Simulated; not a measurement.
Values are calculated unless marked as measured or tabulated.
Sg2+, 104 electrons, occupied as [Rn] 5f14 6d4 (not the ground configuration).

Code: a radial shooting solver on a logarithmic mesh with Libxc functionals. Model: Dirac Kohn-Sham, PBE, spin-unpolarised, spherical densities, point nucleus; open shells fill j = l - 1/2 first.

Energy parts (hartree):
part                        energy
total                  -40827.3595
kinetic                 55851.4330
electron-nucleus      -110804.4650
Hartree                 14755.6406
exchange-correlation     -629.9682

Orbitals (lengths in bohr, moments of r in powers of bohr; <r^-3> diverges for s and p1/2; r(90%) holds 90 % of the orbital's charge):
orbital,occ.,eigenvalue (hartree),<1/r>,r(90%),<r^2>,<r^-3>
1s1/2,2,-6098.765,165.8,0.0204,0.0001687,-
2s1/2,2,-1207.244,43.44,0.0715,0.002426,-
2p1/2,2,-1167.762,43.14,0.0610,0.001610,-
2p3/2,4,-873.8965,26.91,0.0775,0.002764,59880
3s1/2,2,-318.3714,15.37,0.174,0.01591,-
3p1/2,2,-300.7428,15.21,0.167,0.01408,-
3p3/2,4,-230.5563,10.88,0.197,0.02008,15840
3d3/2,4,-204.8992,10.78,0.175,0.01479,2858
3d5/2,6,-192.1580,10.07,0.183,0.01634,1994
4s1/2,2,-88.20627,6.554,0.361,0.07199,-
4p1/2,2,-80.01217,6.416,0.361,0.07066,-
4p3/2,4,-60.46725,4.943,0.418,0.09545,4516
4d3/2,4,-48.20474,4.773,0.417,0.09165,788.1
4d5/2,6,-44.88773,4.521,0.432,0.09891,531.7
4f5/2,6,-28.74446,4.297,0.418,0.08679,141.6
4f7/2,8,-27.79274,4.203,0.426,0.09004,129.7
5s1/2,2,-21.80382,2.998,0.712,0.2859,-
5p1/2,2,-18.32502,2.875,0.735,0.3015,-
5p3/2,4,-12.99891,2.304,0.854,0.4068,1222
5d3/2,4,-8.07521,2.091,0.936,0.4751,187.6
5d5/2,6,-7.30460,1.987,0.976,0.5156,123.7
6s1/2,2,-3.88648,1.272,1.53,1.307,-
6p1/2,2,-2.77229,1.146,1.70,1.573,-
6p3/2,4,-1.85199,0.8986,2.08,2.345,193.7
5f5/2,6,-1.70741,1.540,1.32,0.8654,21.11
5f7/2,8,-1.57173,1.496,1.36,0.9175,18.80
7s1/2,0,-0.75932,0.4669,3.90,8.245,-
6d3/2,4,-0.71255,0.6227,3.11,4.862,15.07
6d5/2,0,-0.65342,0.5811,3.32,5.520,9.228
7p1/2,0,-0.54058,0.3882,4.67,11.70,-
7p3/2,0,-0.43802,0.3234,5.49,16.45,23.13

The highest occupied level is 6d3/2 at -19.390 eV. The configuration is held as typed, so some empty levels lie below it. The density falls to 0.001 e/bohr^3 at r = 3.91 bohr.

Timing: the run behind this took 0.27 s on one thread (processor not recorded).
